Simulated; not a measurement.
Stepwise reaction of `F[SiH2]F` with methanol, as a gas-phase model of exchange steps in deposition or etching. ΔE in kJ/mol; ΔG adds harmonic PBE0-D4 terms to CCSD(T)/CBS, at 1 bar.

Program: an electronic-structure code. Geometries: PBE0-D4/def2-TZVP. ΔE: electronic, gas phase. CCSD(T)/CBS adds triple-zeta CCSD(T) − MP2 to the extrapolated MP2 energy (def2 sets, frozen cores). This one scheme is used for every species. DFT in def2-TZVPP. B3LYP here is the variant with VWN-RPA as its local correlation; programs differ in this. Each species was taken in one conformer, which may not be the lowest.

```csv
step,reaction,PBE-D4,B3LYP-D4,ωB97M-V,CCSD(T)/CBS,ΔG(500 K)
1,`F[SiH2]F` + CH₃OH → `CO[SiH2]F` + H–F,35.9,36.8,37.8,35.3,36.4
```

**Question.** Give the row of step 2, `CO[SiH2]F` + CH₃OH → `CO[SiH2]OC` + H–F. (Estimate.)

**Answer.** The calculation gave: 
```
step                                  reaction  PBE-D4  B3LYP-D4  ωB97M-V  CCSD(T)/CBS  ΔG(500 K)
   2  `CO[SiH2]F` + CH₃OH → `CO[SiH2]OC` + H–F    40.3      41.6     42.6         39.5       45.3
```

**Question.** By hand: ΔE of the 2 steps together at CCSD(T)/CBS.

**Answer.** (35.3) + (39.5) = 74.8 kJ/mol, or 37.4 kJ/mol a step.

In ΔE the steps differ by no more than 4.2 kJ/mol. All are uphill at CCSD(T)/CBS. ΔG lies between 36.4 and 45.3 kJ/mol a step. PBE-D4 differs from CCSD(T)/CBS by 0.6 to 0.8 kJ/mol a step. Isolated molecules leave out the surface, adducts and barriers. Largest T1 diagnostic: 0.012.

Wall times of runs on species here (2 to 13 atoms): PBE0-D4/def2-TZVPP single point (5 runs), 0.15 to 3.3 s each; B3LYP-D4/def2-TZVPP single point (5 runs), 0.25 to 5.5 s each; PBE0-D4/def2-TZVP relaxation (5 runs), 0.76 to 53 s each; PBE0-D4/def2-TZVP vibrational analysis (5 runs), 1.2 s to 3.4 min each. They ran on 2 to 4 threads of Arm Neoverse V2 or Intel Xeon Platinum 8259CL (where recorded). Some hosts were shared, so the times are rough. The program was a development build.
